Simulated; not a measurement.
All-electron atom: Am1.9+ in [Rn] 5f7 7s0.1 (fractional occupations, a model configuration). Calculated with a radial shooting solver on a logarithmic mesh with Libxc functionals: Dirac Kohn-Sham, BLYP, spin-unpolarised, spherical densities, finite nucleus; open shells are shared between the two j in proportion to 2j + 1; Fermi nuclear charge, rms radius 5.9048 fm.

Normalised radial functions P(r) = r R(r) (large component), r in bohr:

```
   r/bohr * 5d5/2, o 6s1/2 (the largest magnitude, 1.28, reaches the edge; | marks zero, & curves that meet)
 0.001599                             * o
 0.001876                             * o
 0.002184                             * o
 0.002563                             *  o
 0.003008                             *  o
  0.00353                             *  o
 0.004109                             *  o
 0.004822                             *  o
 0.005659                             *  o
 0.006588                             *  o
 0.007731                             * o
 0.009072                             * o
  0.01065                             * o
  0.01239                             *o
  0.01454                             o*
  0.01707                            o|*
  0.01987                           o |*
  0.02332                          o  | *
  0.02736                         o   |  *
  0.03211                         o   |  *
  0.03738                         o   |    *
  0.04387                          o  |     *
  0.05148                           o |       *
  0.05993                             o        *
  0.07033                             | o       *
  0.08253                             |    o     *
  0.09685                             |     o   *
   0.1128                             |     o *
   0.1323                             |   &
   0.1553                            *o
   0.1808                       * o   |
   0.2121                 *    o      |
   0.2489              *      o       |
   0.2921               *        o    |
   0.3401                   *         o
   0.3991                           * |      o
   0.4683                             |       *  o
   0.5452                             |           o     *
   0.6398                             |      o                *
   0.7508                            o|                          *
   0.8811                  o          |                        *
    1.026           o                 |                    *
    1.204        o                    |              *
    1.413        o                    |        *
    1.645            o                |    *
     1.93                 o           |  *
    2.265                     o       |*
    2.658                         o   *
    3.094                           o *
    3.631                            o*
    4.261                             &
     4.96                             &
    5.821                             &
    6.831                             &
    8.016                             &
    9.332                             &
    10.95                             &
```

5d5/2: eigenvalue -119.11 eV, 2 radial nodes at r = 0.152, 0.411 bohr, <r> = 0.837 bohr, 90 % of the charge inside 1.22 bohr. 6s1/2: eigenvalue -63.126 eV, 5 radial nodes at r = 0.0145, 0.0602, 0.155, 0.340, 0.733 bohr, <r> = 1.39 bohr, 90 % of the charge inside 1.98 bohr.

The run behind this needed 0.27 s of wall time on one thread (processor not recorded).
